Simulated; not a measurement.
Values are calculated unless marked as measured or tabulated.
Charge is removed step by step from the 1s down level of Ac, starting from 1s(up 1, down 1) 2s2 2p6 3s2 3p6 3d10 4s2 4p6 4d10 4f14 5s2 5p6 5d10 6s2 6p6 6d1 7s2. Level of theory: scalar-relativistic Kohn-Sham, r2SCAN, spin-polarised, spherical densities, finite nucleus; open shells are filled with parallel spins first (spin-orbit coupling, left out, can overturn this in heavy ions); meta-GGA in the generalised Kohn-Sham scheme; Fermi nuclear charge, rms radius 5.6697 fm (a radial shooting solver on a logarithmic mesh with Libxc functionals).

removed (e),E - E(0) (eV),eigenvalue (eV),E minus straight line (eV)
0,0.000,-107114,0.000
0.125,13382.7,-107268,-60.760
0.25,26785,-107417,-102.230
0.375,40205,-107560,-125.055
0.5,53644,-107696,-130.065
0.625,67099,-107821,-118.143
0.75,80570,-107928,-90.383
0.875,94055,-108008,-49.680
1,107548,-108053,0.000

Removing the whole electron costs 107548 eV by Delta-SCF, against 107114 eV from minus the eigenvalue at the starting occupation. Slater's transition state (half an electron removed) gives 107696 eV. Integrating minus the eigenvalue over the occupation (Janak's theorem) gives 107662 eV. In this scalar-relativistic scheme the density is built from large components alone, so the theorem holds only approximately. The mean slope of the eigenvalue, de/dn, is 939 eV per electron.

Timing: 9 timed runs behind this took 0.27 to 0.3 s of wall time each (median 0.29 s), on one thread (processor not recorded).
